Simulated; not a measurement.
Reactions of `O[B]([GeH3])CCl`.

Gas-phase electronic energies from the program, PBE0-D4/def2-TZVP geometries. CBS: MP2 limit from def2 TZ/QZ plus the TZ coupled-cluster correction, frozen cores. This one scheme is used for every species. Functionals use def2-TZVPP. def2 core potentials past Kr. For Ge, Te outer-core shells are correlated without core-valence functions, which leaves a few kJ/mol of doubt a bond. Scalar relativity is left out up to krypton. One conformer a species, not always the lowest. Close contacts that the SMILES don't draw, and that count in the energies: Cl···Al 2.60 Å in `O[B]([AlH2])CCl`.

| reaction | HF/CBS(def2) (kJ/mol) | B2PLYP (kJ/mol) | ωB97M-V (kJ/mol) |
| --- | --- | --- | --- |
| `O[B]([GeH3])CCl` + `NC[S][AlH2]` → `NC[S][GeH3]` + `O[B]([AlH2])CCl` | 71 | 73 | 65 |
| `O[B]([GeH3])CCl` + `[SiH3][TeH]` → `[SiH3][Te]CCl` + `O[BH][GeH3]` | 60 | 54 | 60 |
| `O[B]([GeH3])CCl` + `CN[SiH2]F` → `C[N]([GeH3])[SiH2]F` + `OBCCl` | -39 | -31 | -31 |
| `O[B]([GeH3])CCl` + ethanol → `CC[O][GeH3]` + `OBCCl` | -69 | -53 | -48 |
| `O[B]([GeH3])CCl` + H₂Te → `ClC[TeH]` + `O[BH][GeH3]` | 55 | 53 | 59 |
| `O[B]([GeH3])CCl` + `CCl` → `Cl[CH2][GeH3]` + `OBCCl` | -8 | -4 | -4 |
| `O[B]([GeH3])CCl` + `[AlH2][N]([SiH3])[SiH3]` → `O[B]([AlH2])CCl` + `[SiH3][N]([SiH3])[GeH3]` | 100 | 106 | 101 |
| `O[B]([GeH3])CCl` + `N=C1O[SiH2]1` → `[GeH3]/[N]=C1\O[SiH2]1` + `OBCCl` | -50 | -41 | -35 |
| `O[B]([GeH3])CCl` + `OCS` → `OC[S][GeH3]` + `OBCCl` | -81 | -76 | -74 |

**Question.** Give the CCSD(T)/CBS values in the same order. (Best estimate.)

**Answer.** The program gave: 72, 52, -31, -45, 52, -2, 103, -34, -72 kJ/mol.

Largest T1 diagnostic: 0.017, for `N=C1O[SiH2]1`.

Wall times of runs on species here (3 to 13 atoms): PBE0-D4/def2-TZVPP single point (22 runs), 0.25 to 11 s each on 2 to 4 threads, plus one NVIDIA H100 GPU for one of the runs; PBE0-D4/def2-TZVP vibrational analysis (19 runs), 1.5 s to 4 min each on 2 to 4 threads, plus one NVIDIA H100 GPU for one of the runs. They ran on various AMD EPYC, Arm Neoverse and Intel Xeon processors (where recorded). Some hosts and some GPUs were shared with other jobs. The program was a development build.
